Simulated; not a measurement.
All-electron atom: the copper ion Cu+ in [Ar] 3d9.5 4p0.5 (fractional occupations, a model configuration).

All-electron calculation, non-relativistic Kohn-Sham, SOGGA, spin-polarised, spherical densities, point nucleus; open shells are filled with parallel spins first. Program: a radial shooting solver on a logarithmic mesh with Libxc functionals.

Energy parts (hartree):
| part | energy |
|---|---|
| total | -1638.31606 |
| kinetic | 1637.14732 |
| electron-nucleus | -3911.64998 |
| Hartree | 701.23396 |
| exchange-correlation | -65.04736 |

Orbitals (lengths in bohr, moments of r in powers of bohr; <r^-3> diverges for s and p1/2):
orbital  occ.  eigenvalue (hartree)  <r^-3>       <r^4>   <1/r>
1s up       1             -321.5739       -  0.00003591   28.49
1s down     1             -321.5734       -  0.00003591   28.49
2s up       1             -38.62689       -    0.007834   6.188
2s down     1             -38.61617       -    0.007828   6.189
2p up       3             -33.92867   673.1    0.005654   6.152
2p down     3             -33.92051   673.3    0.005649   6.153
3s up       1              -4.52600       -      0.5958   1.960
3s down     1              -4.50600       -      0.5963   1.959
3p up       3              -3.06563   85.10      0.8017   1.830
3p down     3              -3.04567   84.98      0.8021   1.829
3d up       5              -0.63443   7.975       4.687   1.423
3d down   4.5              -0.61362   7.979       4.592   1.424
4p up     0.5              -0.28044   3.445       284.1  0.3837
4p down     0              -0.25079   3.546       273.1  0.3878

The highest occupied level is 4p up at -7.631 eV. The density falls to 0.001 e/bohr^3 at r = 3.68 bohr. The electron density at the nucleus is 1.661e+04 e/bohr^3. The spin density at the nucleus is -0.1348 e/bohr^3 (1s -0.0176, 2s -0.2418, 3s 0.1246), a Fermi contact field of -7.07 T. Summed over all electrons, <r^2> = 24.07 bohr^2, which gives a Langevin (diamagnetic) susceptibility term of -19.1 x 10^-6 cm^3/mol.

Time and hardware: the run behind this took 0.23 s (wall time) on one thread (processor not recorded).
